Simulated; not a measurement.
`C=N[SiH](C)[SiH3]` + `S=C[SiH2]S` → `C[SiH]([SiH3])C=S` + `C=N[SiH2]S`  (redistribution)

Isolated molecules relaxed with PBE0-D4/def2-TZVP; ΔE leaves out vibrations. CBS: MP2 limit from def2 TZ/QZ plus the TZ coupled-cluster correction, frozen cores. Functionals use def2-TZVPP. B3LYP here is the variant with VWN-RPA as its local correlation; programs differ in this. One conformer a species, not always the lowest.

| level | ΔE (kJ/mol) | difference from CCSD(T)/CBS |
| --- | --- | --- |
| PBE-D4 | -10.4 | -0.8 |
| r2SCAN-D4 | -11.4 | -1.8 |
| PBE0-D4 | -10.6 | -1.0 |
| B3LYP-D4 | -9.6 | 0.0 |
| ωB97X-V | -9.6 | 0.0 |
| ωB97M-V | -9.9 | -0.3 |
| B2PLYP | -9.4 | 0.2 |
| PBE | -9.9 | -0.3 |
| r2SCAN | -11.3 | -1.7 |
| B3LYP | -8.8 | 0.8 |
| HF/def2-TZVPP | -8.7 | 0.9 |
| MP2/def2-TZVPP | -10.3 | -0.7 |
| SCS-MP2/def2-TZVPP | -9.2 | 0.4 |
| MP2/def2-QZVPP | -10.4 | -0.8 |
| SCS-MP2/def2-QZVPP | -9.3 | 0.3 |
| HF/CBS(def2) | -8.7 | 0.9 |
| CCSD(T)/CBS | -9.6 | 0 |

Largest T1 diagnostic among the species: 0.015.

CCSD(T)/CBS has its own doubt, a few kJ/mol and more with outer-core shells, so smaller differences from it don't rank the levels.

Wall times of runs on species here (8 to 14 atoms): PBE-D4/def2-TZVPP single point (4 runs), 2.3 to 5.5 s each; CCSD(T)/def2-TZVPP single point (4 runs), 52 s to 22 min each. They ran on 2 to 4 threads of various Arm Neoverse and Intel Xeon processors. The hosts were shared, so the times are rough. The program was a development build.
